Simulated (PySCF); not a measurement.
## How methods differ on the ionisation energy of Ds⁶⁷⁺

Ds⁶⁷⁺ [Kr] 4d7 (4F) → Ds⁶⁸⁺ [Kr] 4d6 (5D), as a difference of total energies. Calculation: PySCF 2.14, in an uncontracted even-tempered set (17 s from 11 bohr⁻², ratio 2.5; 14 p from 15 bohr⁻², ratio 2.5; 8 d from 15 bohr⁻², ratio 2.5; 4 f from 67 bohr⁻², ratio 2.7; 3 g from 100 bohr⁻², ratio 2.7); scalar relativity by spin-free X2C-1e. Correlated levels: outer shells: [Ar] 3d10 frozen; virtual orbitals above 40 to 60 times the deepest correlated orbital energy dropped. The calculations carry no spin-orbit coupling.

| method | ionisation energy (eV) |
| --- | --- |
| UHF | 4923.4 |
| LDA | 4925.3 |
| PBE | 4925.8 |
| PBE0 | 4925.8 |
| r2SCAN | 4925.5 |
| revPBE | 4925.9 |
| r2SCANh | 4925.5 |
| MP2 (outer shells) | 4923.7 |
| SCS-MP2 (outer shells) | 4923.8 |

Spin-orbit coupling is strong in these open shells (close to jj coupling). The scalar numbers leave it out and a first-order estimate fails, so it can dominate the gap to the real levels.

Breit and QED terms and the two-electron picture change are absent.

For comparison: 4870 ± 40 eV (theoretical estimate listed by NIST; NIST Atomic Spectra Database, ionization energies).
